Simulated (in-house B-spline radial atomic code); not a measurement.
Atomic self-consistent-field run: Mc. Method: scalar-relativistic (X2C) r2SCAN0, spin-polarised, spherical fractional occupations, Fermi nucleus of rms radius 6.10357 fm. Calculated with a radial B-spline atomic code at the basis-set limit.

Command:
```bash
python run_scf.py task.json out
```
Settings (nuclear radius in fm, mass in u):
```
Z                115
configuration    [Rn] 5f14 6d10 7s2 7p3
hamiltonian      x2c
method           r2scan0
spin_polarised   True
nucleus          fermi
rms_radius       6.10357
atomic_mass      290.19624
speed_of_light   137.035999084
```

Output (hartree, bohr):
```
 radial grid: 76 intervals, B-splines of order 8, outer radius 50 bohr

 iter        energy (Eh)    residual
    1      -50563.747620    3.41e-01
    2      -50563.787847    2.70e-03
    3      -50563.787909    1.44e-03
    4      -50563.787924    7.86e-04
    5      -50563.787930    8.21e-05
    6      -50563.787930    2.80e-05
    7      -50563.787930    5.66e-06
    8      -50563.787930    1.30e-06
    9      -50563.787930    3.48e-07

 total energy                    -50563.78793
 kinetic                           74460.9149
 electron-nucleus                -142228.9277
 Hartree                           17960.4908
 exact exchange                     -185.6700
 exchange-correlation               -570.5960

 orbital      occ     eigenvalue          <r>       <r^2>       <1/r>       r_max
 1s up      1.000     -7566.6099   0.00823097 0.000104655     255.006    0.003724
 1s down    1.000     -7566.6085   0.00823097 0.000104655     255.006    0.003724
 2s up      1.000     -1563.2149    0.0377846  0.00177279     64.5224     0.03217
 2s down    1.000     -1563.2149    0.0377846  0.00177279     64.5224     0.03217
 2p up      3.000     -1173.3395    0.0388029  0.00187731     34.2977     0.02935
 2p down    3.000     -1173.3387    0.0388029  0.00187731     34.2977     0.02935
 3s up      1.000      -423.6547     0.101526   0.0119918     21.2626     0.09473
 3s down    1.000      -423.6540     0.101526   0.0119918     21.2625     0.09473
 3p up      3.000      -319.5128     0.111056   0.0144699     13.4842      0.1029
 3p down    3.000      -319.5119     0.111057     0.01447     13.4841      0.1029
 3d up      5.000      -250.9464     0.104668   0.0128061       11.45     0.08644
 3d down    5.000      -250.9461     0.104668   0.0128061     11.4501     0.08644
 4s up      1.000      -123.6896     0.218257   0.0540377     8.64612      0.2107
 4s down    1.000      -123.6884     0.218258   0.0540379     8.64608      0.2107
 4p up      3.000       -89.7574     0.244774   0.0682904     6.08749      0.2356
 4p down    3.000       -89.7562     0.244774   0.0682905     6.08745      0.2356
 4d up      5.000       -63.9773     0.255922   0.0753734     5.22954       0.241
 4d down    5.000       -63.9764      0.25592   0.0753721     5.22958       0.241
 5s up      1.000       -33.3438     0.431697    0.208635     3.85245      0.4197
 5s down    1.000       -33.3410     0.431709    0.208646      3.8523      0.4197
 5p up      3.000       -21.9545     0.496989    0.277293      2.8734      0.4789
 5p down    3.000       -21.9522     0.496992     0.27729     2.87325      0.4789
 4f up      7.000       -41.9938     0.242731    0.067808     4.81431      0.2027
 4f down    7.000       -41.9931     0.242729   0.0678068     4.81434      0.2027
 5d up      5.000       -12.5232     0.563324    0.359235     2.39978      0.5301
 5d down    5.000       -12.5212     0.563258    0.359149     2.40004      0.5301
 6s up      1.000        -6.6891     0.869157     0.84183     1.70146      0.8234
 6s down    1.000        -6.6815     0.869709    0.843047     1.70057      0.8234
 6p up      3.000        -3.4285      1.07157     1.28471     1.25035       0.988
 6p down    3.000        -3.4256      1.07222     1.28559     1.24874      0.9888
 5f up      7.000        -4.2865     0.657143    0.499617     1.96979      0.5779
 5f down    7.000        -4.2840     0.657103    0.499584        1.97      0.5778
 6d up      5.000        -0.8727      1.48529     2.53308    0.876354       1.256
 6d down    5.000        -0.8603      1.45816     2.42431    0.889177       1.252
 7s up      1.000        -0.7654      2.11762     5.05819    0.625832       1.844
 7s down    1.000        -0.6856      2.03202     4.63818     0.65709       1.805
 7p up      3.000        -0.2235      3.14764     11.3135    0.399341       2.615

 Slater integrals (Eh)
   F0(7s up,7s up)               0.425639
   F0(7s up,7s down)             0.434079
   F0(7s up,7p up)               0.332869
   G1(7s up,7p up)               0.166722
   F0(7s down,7s down)           0.443095
   F0(7s down,7p up)             0.336385
   F0(7p up,7p up)               0.287150
   F2(7p up,7p up)               0.154579
```


One-electron X2C: radii and densities carry no picture-change correction, so inner-shell <1/r> comes out high (for 1s by about 2 % at Z = 33, 5 % at 54, 10 % at 75, 30 % at 118) and <r> low.

Run time: the run behind this needed 0.81 s of wall time on one thread (processor not recorded).
